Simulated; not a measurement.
Polarisability of the vanadium ion V3+, [Ar] 3d2, at imaginary frequency. Method: scalar-relativistic Kohn-Sham, LB94 model potential, spin-unpolarised, spherical densities, finite nucleus; Fermi nuclear charge, rms radius 3.6002 fm; computed with a radial shooting solver on a logarithmic mesh with Libxc functionals. Response by self-consistent Sternheimer equations with the Hartree and adiabatic LDA kernel, the relativistic mass of each level held fixed and spin-orbit coupling left out.

w (hartree)  alpha1(iw) (bohr^3)
0.00266                    2.221
0.0143                     2.220
0.0360                     2.219
0.0697                     2.213
0.118                      2.198
0.186                      2.166
0.280                      2.105
0.413                      1.997
0.605                      1.826
0.892                      1.577
1.35                       1.239
2.12                      0.8308
3.59                      0.4359
6.94                      0.1626
17.5                     0.03631

Static values: alpha1 = 2.221 bohr^3 (0.3291 angstrom^3; uncoupled 3.032). C6 = 5.754, triple-dipole C9 = 8.955 atomic units. One-pole (London) frequency 4 C6 / (3 alpha1^2) = 1.556 hartree, against 1.691 for minus the highest occupied eigenvalue.

Cost: the calculation behind this took 0.39 s of wall time on one thread (processor not recorded).
